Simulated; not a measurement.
Isolated molecules relaxed with PBE0-D4/def2-TZVP; ΔE leaves out vibrations. CCSD(T)/CBS is the MP2 limit (def2-TZVPP, def2-QZVPP) plus CCSD(T) − MP2 in def2-TZVPP, frozen cores. DFT in def2-TZVPP. B3LYP here is the variant with VWN-RPA as its local correlation; programs differ in this. HSE06 is defined as in plane-wave codes. Elements past krypton have def2 core potentials. For Sn outer-core shells are correlated without core-valence functions, which leaves a few kJ/mol of doubt a bond. Each species was taken in one conformer, which may not be the lowest.

Reaction (ligand exchange at the Sn–N bond): `CC(C)(C)[NH][Sn]([F])([F])[F]` + `CC(C)(C)O` → `CC(C)(C)[O][Sn]([F])([F])[F]` + `CC(C)(C)N`

```tsv
level	ΔE (kcal/mol)	difference from CCSD(T)/CBS
LDA (SPW92)	0.3	1.1
r2SCAN-D4	-1.5	-0.7
B3LYP-D4	-1.4	-0.6
r2SCANh-D4	-1.2	-0.4
r2SCAN0-D4	-0.7	0.1
B2PLYP	-1.6	-0.8
B3LYP	-1.8	-1.0
HSE06	-0.5	0.3
BHLYP	-1.4	-0.6
CAM-B3LYP	-1.5	-0.7
CCSD(T)/def2-SVP	-1.1	-0.3
SCS-MP2/def2-TZVPP	-0.8	0.0
CCSD/def2-TZVPP	-0.5	0.3
HF/def2-QZVPP	-2.5	-1.7
SCS-MP2/def2-QZVPP	-1.1	-0.3
HF/CBS(def2)	-2.5	-1.7
CCSD(T)/CBS	-0.8	0
```

Largest T1 diagnostic among the species: 0.014.

In def2-TZVPP, CCSD(T) changes the Hartree–Fock value by +1.5 kcal/mol (the triples alone add −0.1 kcal/mol) and MP2 changes it by +1.9 kcal/mol. From BLYP to BHLYP (50 % exact exchange), in def2-TZVPP and without D4, ΔE moves by +1.1 kcal/mol.

CCSD(T)/CBS has its own doubt, a few kJ/mol and more with outer-core shells, so smaller differences from it don't rank the levels.

Wall-clock times of runs on species here (15 to 19 atoms): PBE0-D4/def2-TZVPP single point (4 runs), 2.7 to 6.5 s each on 4 threads, plus one NVIDIA H100 GPU for 2 of the runs; CCSD(T)/def2-TZVPP single point (4 runs), 60 s to 17 min each on 4 threads, plus one NVIDIA H100 GPU for 2 of the runs. They ran on AMD EPYC 7R13 or Arm Neoverse V1 (where recorded). Some hosts and some GPUs were shared, and the program was a development build.
